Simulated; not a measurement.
Ionisation ladder of phosphorus, from P to P2+. Each ion is in the ground configuration listed by NIST, and IE = E(next ion) - E(this ion). Method: Dirac Kohn-Sham, LDA (Slater exchange, Perdew-Wang correlation), spin-unpolarised, spherical densities, point nucleus; open shells fill j = l - 1/2 first; computed with a radial shooting solver on a logarithmic mesh with Libxc functionals.

| species | configuration | E (hartree) | IE, Delta-SCF (eV) | -e(HOMO) (eV) | HOMO | <r> HOMO (bohr) | IE, NIST (eV) | kind | error (eV) |
|---|---|---|---|---|---|---|---|---|---|
| P | [Ne] 3s2 3p3 | -340.79118 | 9.780 | 5.566 | 3p3/2 | 2.38 | 10.487 | exp. | -0.707 |
| P+ | [Ne] 3s2 3p2 | -340.43178 | 19.280 | 14.328 | 3p1/2 | 2.13 | 19.769 | semi-emp. | -0.489 |
| P2+ | [Ne] 3s2 3p1 | -339.72325 | 29.944 | 24.434 | 3p1/2 | 1.96 | 30.203 | exp. | -0.259 |

Reference values: NIST Atomic Spectra Database (exp. = measured, semi-emp. = semi-empirical, theory = theoretical value adopted there). The ionisation energy per charge of the ion left behind rises most, in proportion, at P2+ ([Ne] 3s2 3p1), from 9.640 to 9.981 eV. Against the entries that are not theoretical the mean signed error is -3.4 % and the largest -6.7 %. Spin polarisation and multiplet splitting are left out, so open shells lie too high by an amount that depends on their filling.

Beside tabulated values, note that spin-unpolarised runs miss the spin-polarisation part of the exchange energy of open shells.

Run times: 4 timed runs behind this needed 0.05 to 2.8 s of wall time each, on one thread (processor not recorded).
